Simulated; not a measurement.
One change: `BCCOC` becomes `B[SiH2]COC`.

PBE0-D4/def2-TZVP geometries, multiplicity 1. Each molecule was computed in one conformer, which needn't be the lowest.

```
                                          property  `BCCOC`
           HOMO–LUMO gap (ωB97M-V/def2-TZVPP) / eV    10.38
                LUMO energy (PBE0/def2-TZVPP) / eV    -1.37
               HOMO–LUMO gap (PBE/def2-TZVPP) / eV     3.46
size of the dipole moment (ωB97M-V/def2-TZVPP) / D     0.87
             LUMO energy (ωB97M-V/def2-TZVPP) / eV     0.54
    size of the dipole moment (PBE/def2-TZVPP) / D     0.81
```

Q: Give the same properties after the change, and the shifts. (An estimate is asked.)

A: the program gave:
```csv
property,`B[SiH2]COC`,shift
HOMO–LUMO gap (ωB97M-V/def2-TZVPP) / eV,9.52,-0.86
LUMO energy (PBE0/def2-TZVPP) / eV,-2.40,-1.03
HOMO–LUMO gap (PBE/def2-TZVPP) / eV,2.58,-0.88
size of the dipole moment (ωB97M-V/def2-TZVPP) / D,1.57,0.70
LUMO energy (ωB97M-V/def2-TZVPP) / eV,-0.44,-0.98
size of the dipole moment (PBE/def2-TZVPP) / D,1.44,0.63
```

With PBE0 the HOMO falls by 0.13 eV and the LUMO falls by 1.03 eV, so the gap narrows by about 0.90 eV. PBE moves the HOMO by -0.13 eV and ωB97M-V by -0.13 eV. Dipoles are sizes alone; their direction can turn.

Positive LUMOs are unbound, so they and the gaps depend on the basis.

Wall-clock times of runs on species here (14 atoms): PBE0-D4/def2-TZVPP single point (2 runs), 2.3 to 3.6 s each; B97M-V/def2-TZVPP single point, 6.5 s; PBE0-D4/def2-TZVP relaxation (2 runs), 18 to 72 s each; PBE0-D4/def2-TZVP vibrational analysis, 2.5 min. They ran on 4 threads of Arm Neoverse V1 or Intel Xeon at 2.6 GHz. The hosts were shared, so the times are rough. The program was a development build.
